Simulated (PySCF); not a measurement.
Species: CH₇FSSi₂.
Bonds: F1–Si2, Si2–S3, S3–C4, C4–Si5. Hydrogens: H6, H7 on Si2; H8, H9 on C4; H10, H11, H12 on Si5.

Theory: PBE0-D3(BJ)/def2-SVP geometry optimisation, gas phase (PySCF 2.14.0).

Question: What internal coordinates does the optimisation give?

Answer: 
```tsv
bond	length (Å)
F1–Si2	1.627
Si2–S3	2.119
S3–C4	1.840
C4–Si5	1.892
Si2–H6, Si2–H7	1.486
C4–H8, C4–H9	1.101
Si5–H10, Si5–H11, Si5–H12	1.493
```

Bonds in one row agree within 0.01 Å and their mean is given. A selection of angles:
```tsv
angle	degrees
F1–Si2–S3	110.4
F1–Si2–H6	109.6
F1–Si2–H7	105.4
S3–Si2–H6	105.8
S3–Si2–H7	112.5
H6–Si2–H7	113.2
Si2–S3–C4	100.3
S3–C4–Si5	111.7
S3–C4–H8	105.6
S3–C4–H9	110.2
Si5–C4–H8	110.0
Si5–C4–H9	112.7
H8–C4–H9	106.2
C4–Si5–H10	109.1
H10–Si5–H11	109.4
```

Dihedral angles: F1–Si2–S3–C4 -64° (synclinal); Si2–S3–C4–Si5 -89° (synclinal). The mirror-image conformer, all signs reversed, is as good.

Si2 (fluorine-bound silicon) is distorted tetrahedral (angles from 105.4° to 113.2°). Si5 (SiH3 silicon) is tetrahedral (angles from 109.1° to 109.9°).

Point group: C1 (no symmetry element, even within 0.4 Å). Not checked by PBE0-D3(BJ)/def2-SVP frequencies. One conformer, not necessarily the lowest.

Timing: the PBE0-D3(BJ)/def2-SVP geometry optimisation behind this (12 atoms in its input) took 41 s of wall time on one thread of Arm Neoverse V1, with a peak memory of 0.48 GiB. The host was shared, so the time is rough.
